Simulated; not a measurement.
Ideal-gas functions of C3H2F4 (`F/C=C(\F)C(F)F`) at 800 K and 1 bar, from a frequency run at PBE0-D4/def2-TZVP.

Molar mass 114.04 g/mol, point group C1 (symmetry number 1), electronic degeneracy 1, moments of inertia 113.315, 282.32, 363.893 u Å². Harmonic wavenumbers (cm⁻¹, unscaled): 70, 178, 195, 272, 379, 449, 572, 587, 772, 866, 936, 1111, 1150, 1213, 1257, 1350, 1376, 1440, 1815, 3074, 3260.

Use S(trans) = R[1.5 ln M + 2.5 ln T − 1.1517]; rotational temperatures θ = 24.2544 K / I; S(rot) = R[ln(√π/σ · √(T³/θAθBθC)) + 1.5]; for each mode x = 1.438777 ν̃/T, S = R[x/(eˣ − 1) − ln(1 − e⁻ˣ)] and H = RT x/(eˣ − 1); 1 cm⁻¹ = 0.0119627 kJ/mol; R = 8.31446 J/(mol·K).

Q: By hand: the entropy, in J/(mol·K).

A: Translation 188.4. Rotation: θ = 0.214, 0.0859, 0.0667 K, giving 128.5. Vibration, mode by mode: 25.55, 17.82, 17.07, 14.34, 11.66, 10.31, 8.44, 8.24, 6.22, 5.42, 4.90, 3.82, 3.61, 3.30, 3.10, 2.72, 2.62, 2.40, 1.40, 0.22, 0.16, in all 153.3. Electronic 0.0. Sum 470.2 J/(mol·K).

Q: By hand: H − E and G − E in kJ/mol, counted from the electronic energy.

A: Zero-point energy ½ × 22322 × 0.0119627 = 133.5; thermal vibration 60.8; translation, rotation and pV give 4 RT = 26.6. H − E = 220.9 kJ/mol, and G − E = 220.9 − 800 × 470.2/1000 = -155.3 kJ/mol.

Vibration gives 33 % of the entropy, 25.6 J/(mol·K) of it from the mode under 150 cm⁻¹: soft modes count most, and the harmonic formula is weakest for them. The sum counts one conformer and one mirror image; others add a mixing term.

Wall-clock times of runs on this molecule (9 atoms): PBE0-D4/def2-TZVP relaxation, 31 s; PBE0-D4/def2-TZVP vibrational analysis, 2.4 min. They ran on 4 threads of Arm Neoverse V1. The hosts were shared with other jobs. The program was a development build.
